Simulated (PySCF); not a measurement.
Highest occupied level (eV) of eight silicon and germanium compounds: PBE beside B3LYP, computed with PySCF for isolated molecules in the bases named; differences from unrounded values. The eight are the first of their class met in an unordered collection, after screening for sound electronic states; none was chosen by its value. Each molecule has one DFT geometry for both levels.

| molecule | basis | B3LYP |
|---|---|---|
| CH10FNSi3, SMILES [SiH3][Si@H](F)[C@@H]([SiH3])N | def2-TZVP | -6.85 |
| CH7NOSi3, SMILES C1([SiH3])[SiH2][Si@H](N=1)O | def2-TZVP | -6.29 |
| C2H6N2OSi, SMILES N([Si@H](N)C)=C=O | def2-TZVP | -7.57 |
| Si(F)(OH)2(SiH3) (FH5O2Si2), SMILES O[Si](O)(F)[SiH3] | def2-TZVP | -8.34 |
| C₃H₆FNSi, SMILES N1[SiH2]/C(=C\F)C1 | def2-TZVP | -6.54 |
| Ge(F)(Cl)2(NH2) (Cl2FGeH2N), SMILES [NH2][Ge]([F])([Cl])[Cl] | def2-TZVP | -8.42 |
| CH7FSi2, SMILES C([SiH2]F)[SiH3] | def2-TZVP | -8.67 |
| C₂H₇ClSi₃, SMILES C=C1[SiH2][SiH2][Si@H]1Cl | def2-TZVP | -7.15 |

Problem. Estimate the PBE values and say how PBE differs from B3LYP over the set. (An estimate is asked for; the answer gives what the named calculation found.)

Solution. 
```tsv
molecule	PBE	difference
CH10FNSi3, SMILES [SiH3][Si@H](F)[C@@H]([SiH3])N	-5.77	1.08
CH7NOSi3, SMILES C1([SiH3])[SiH2][Si@H](N=1)O	-5.26	1.03
C2H6N2OSi, SMILES N([Si@H](N)C)=C=O	-6.37	1.20
Si(F)(OH)2(SiH3) (FH5O2Si2), SMILES O[Si](O)(F)[SiH3]	-7.23	1.11
C₃H₆FNSi, SMILES N1[SiH2]/C(=C\F)C1	-5.42	1.13
Ge(F)(Cl)2(NH2) (Cl2FGeH2N), SMILES [NH2][Ge]([F])([Cl])[Cl]	-7.18	1.24
CH7FSi2, SMILES C([SiH2]F)[SiH3]	-7.60	1.08
C₂H₇ClSi₃, SMILES C=C1[SiH2][SiH2][Si@H]1Cl	-6.32	0.84
```
PBE lies below B3LYP in 0 and above it in 8 of the eight; the mean signed difference is 1.09 and the largest 1.24 eV.
